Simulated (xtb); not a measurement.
xtb input (GFN-FF):

```bash
xtb mol.xyz --gfnff --opt tight --chrg 0 --uhf 0
```
mol.xyz:
```
5

Cl    -1.23653415    -1.64047020    -0.57685171
Ge     0.00000000     0.00000000     0.00000000
Cl     1.84188418    -0.08564042    -1.07379956
Cl    -0.99757708     1.83319716    -0.44401040
Cl     0.39222706    -0.10708654     2.09466167
```

Output:

```
           -------------------------------------------------
          |                Calculation Setup                |
           -------------------------------------------------

          ==================== Thresholds ====================
          CN  :   150.00000
          rep :   500.00000
          disp:  2500.00000
          HB1 :   250.00000
          HB2 :   450.00000

          Pauling EN used:
          Z :17  EN :  3.16
          Z :32  EN :  2.01
          electric field strengths (au): 0.000

           -------------------------------------------------
          |           Force Field Initialization            |
           -------------------------------------------------

          distances ...
          ----------------------------------------
          generating topology and atomic info file ...
          pair mat ...
          computing topology distances matrix with Floyd-Warshall algo ...
          making topology EEQ charges ...
          #fragments for EEQ constrain: 1
          ----------------------------------------
          generating topology and atomic info file ...
          pair mat ...
          computing topology distances matrix with Floyd-Warshall algo ...
          making topology EEQ charges ...
          #fragments for EEQ constrain: 1
          rings ...
          # BATM   0
          # H in HB   0

  atom   neighbors  erfCN metchar sp-hybrid imet pi  qest     coordinates
    1  Cl      1    0.97   0.00         0    0    0  -0.075   -2.336711   -3.100039   -1.090092
    2  Ge      4    3.48   0.01         3    0    0   0.300    0.000000    0.000000    0.000000
    3  Cl      1    0.97   0.00         0    0    0  -0.075    3.480657   -0.161837   -2.029187
    4  Cl      1    0.97   0.00         0    0    0  -0.075   -1.885147    3.464241   -0.839058
    5  Cl      1    0.97   0.00         0    0    0  -0.075    0.741202   -0.202364    3.958337

          #atoms :   5
          #bonds :   4
          #angl  :   6
          #tors  :   0
          #nmol  :   1
          #optfrag :   1
           -------------------------------------------------
          |                   G F N - F F                   |
          |          A general generic force-field          |
          |                  Version 1.0.3                  |
           -------------------------------------------------
          Number of HB bonds (bound hydrogen)     0
          Number of HB bonds (unbound hydrogen)   0
          Number of XB bonds                      0

 E+G (total)                   0 d,  0 h,  0 min,  0.000 sec
[...]
   *** GEOMETRY OPTIMIZATION CONVERGED AFTER 4 ITERATIONS ***

------------------------------------------------------------------------
 total energy gain   :        -0.0008686 Eh       -0.5451 kcal/mol
 total RMSD          :         0.0609217 a0        0.0322 Å
 total power (kW/mol):        -0.5701534 (step)-3673.9116 (real)
------------------------------------------------------------------------

 ANCopt (total)                0 d,  0 h,  0 min,  0.001 sec
 optimizer setup                ...        0 min,  0.000 sec ( 10.661%)
 model hessian                  ...        0 min,  0.000 sec ( 12.137%)
 ANC generation                 ...        0 min,  0.000 sec ( 12.430%)
 coordinate transformation      ...        0 min,  0.000 sec (  2.369%)
 single point calculation       ...        0 min,  0.000 sec ( 15.349%)
 optimization log               ...        0 min,  0.000 sec ( 11.476%)
 hessian update                 ...        0 min,  0.000 sec (  0.987%)
 rational function              ...        0 min,  0.000 sec ( 16.182%)

================
 final structure:
================
5
 xtb: 6.7.1
Cl          -1.25742177662985       -1.66818107873786       -0.58659594213274
Ge           0.00000008113700        0.00000003241384        0.00000002344384
Cl           1.87299745877574       -0.08708711471402       -1.09193832713867
Cl          -1.01442830332757        1.86416362492596       -0.45151065923675
Cl           0.39885255004468       -0.10889546388792        2.13004490506432

 Bond Distances (Angstroems)
 ---------------------------
Cl1-Ge2=2.1698       Ge2-Cl1=2.1698       Ge2-Cl3=2.1698       Ge2-Cl4=2.1698       Ge2-Cl5=2.1698       Cl3-Ge2=2.1698
Cl4-Ge2=2.1698       Cl5-Ge2=2.1698
 Ge Cl Rav=2.1698 sigma=0.0000  Rmin=2.1698  Rmax=2.1698     4

 selected bond angles (degree)
 --------------------
Cl3-Ge2-Cl1=109.47             Cl4-Ge2-Cl1=109.47             Cl4-Ge2-Cl3=109.47             Cl5-Ge2-Cl1=109.47
Cl5-Ge2-Cl3=109.47             Cl5-Ge2-Cl4=109.47

 selected dihedral angles (degree)
 ---------------------------------

           -------------------------------------------------
          |                Final Singlepoint                |
           -------------------------------------------------
         :::::::::::::::::::::::::::::::::::::::::::::::::::::
         ::                     SUMMARY                     ::
         :::::::::::::::::::::::::::::::::::::::::::::::::::::
         :: total energy              -0.143058112972 Eh    ::
         :: gradient norm              0.000102537162 Eh/a0 ::
         ::.................................................::
         :: bond energy               -0.155689029864 Eh    ::
         :: angle energy               0.018585694629 Eh    ::
         :: torsion energy             0.000000000000 Eh    ::
         :: repulsion energy           0.020836854638 Eh    ::
         :: electrostat energy        -0.022352032974 Eh    ::
         :: dispersion energy         -0.004439599400 Eh    ::
         :: HB energy                  0.000000000000 Eh    ::
         :: XB energy                  0.000000000000 Eh    ::
         :: bonded atm energy          0.000000000000 Eh    ::
         :: external energy            0.000000000000 Eh    ::
         :: add. restraining           0.000000000000 Eh    ::
         :: total charge              -0.000000000000 e     ::
         :::::::::::::::::::::::::::::::::::::::::::::::::::::

           -------------------------------------------------
          |                Property Printout                |
           -------------------------------------------------

molecular dipole:
                 x           y           z       tot (Debye)
 q only:        0.000       0.000       0.000       0.000
           -------------------------------------------------
          |                Geometry Summary                 |
           -------------------------------------------------

      molecular mass/u    :      214.4393005
   center of mass at/Å    :        0.0000000       0.0000000       0.0000000
  moments of inertia/u·Å² :        0.4451030E+03   0.4451030E+03   0.4451030E+03
rotational constants/cm⁻¹ :        0.3787356E-01   0.3787355E-01   0.3787355E-01

 * 4 selected distances

     #   Z          #   Z                                           value/Å
     1  17 Cl       2  32 Ge                                      2.1698004 (max)
     2  32 Ge       3  17 Cl                                      2.1698004 (min)
     2  32 Ge       4  17 Cl                                      2.1698004
     2  32 Ge       5  17 Cl                                      2.1698004

 * 1 distinct bonds (by element types)

   Z      Z             #   av. dist./Å        max./Å        min./Å
  17 Cl  32 Ge          4     2.1698004     2.1698004     2.1698004

optimized geometry written to: xtbopt.xyz

           -------------------------------------------------
          | TOTAL ENERGY               -0.143058112972 Eh   |
          | GRADIENT NORM               0.000102537162 Eh/α |
           -------------------------------------------------
########################################################################
[WARNING] Runtime exception occurred
-1- gfnff_setup: Could not read topology file.
########################################################################

------------------------------------------------------------------------
------------------------------------------------------------------------
Note: The following floating-point exceptions are signalling: IEEE_UNDERFLOW_FLAG IEEE_DENORMAL
normal termination of xtb
 total:
 SCF:
 ANC optimizer:
```
